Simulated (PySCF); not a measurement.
Dipole response of No⁷⁵⁺ (nobelium, charge +75)

[Ar] 3d9, 2D determinant. Computed with PySCF 2.14 in an uncontracted even-tempered set (17 s from 25 bohr⁻², ratio 2.5; 13 p from 33 bohr⁻², ratio 2.5; 7 d from 33 bohr⁻², ratio 2.5; 4 f from 130 bohr⁻², ratio 2.7; 3 g from 200 bohr⁻², ratio 2.7), with scalar relativity by spin-free X2C-1e. Coupled (time-dependent) response in atomic units; α is the mean over directions.

| method | mean α (bohr³) | α xx, yy, zz | C₆ (like pair) | S(−4) |
| --- | --- | --- | --- | --- |
| UHF | 0.0003361 | 0.0003681, 0.0003681, 0.0002721 | 1.648e-05 | 3.854e-08 |
| PBE0 | 0.0003375 | 0.0003697, 0.0003697, 0.0002731 | 1.653e-05 | 3.995e-08 |

S(−4) is the Cauchy moment in α(ω) = α(0) + S(−4) ω² + …

Spin-orbit coupling is absent.

α(iu) at PBE0:

| u (hartree) | α(iu) (bohr³) |
| --- | --- |
| 0 | 0.0003375 |
| 20.0 | 0.0003239 |
| 40.0 | 0.0002992 |
| 80.0 | 0.0002590 |
| 120 | 0.0002268 |
| 160 | 0.0001976 |
| 200 | 0.0001712 |
| 300 | 0.0001194 |
| 400 | 8.518e-05 |
| 600 | 4.781e-05 |
| 1000 | 2.059e-05 |

A single London oscillator, α(iu) = α/(1 + u²/ω²), gives C₆ = (3/4) ω α². Matching the computed C₆ needs ω = 4 × 1.653e-05 / (3 × 0.0003375²) = 193 hartree.

For an ion, C₆ is the dispersion term alone; charge-induced terms of lower order in 1/R come first.

The components differ because the open shell of this determinant is not spherical; for a pure term their mean is the scalar polarisability.

Spin-orbit coupling, absent here, splits the open shell strongly.
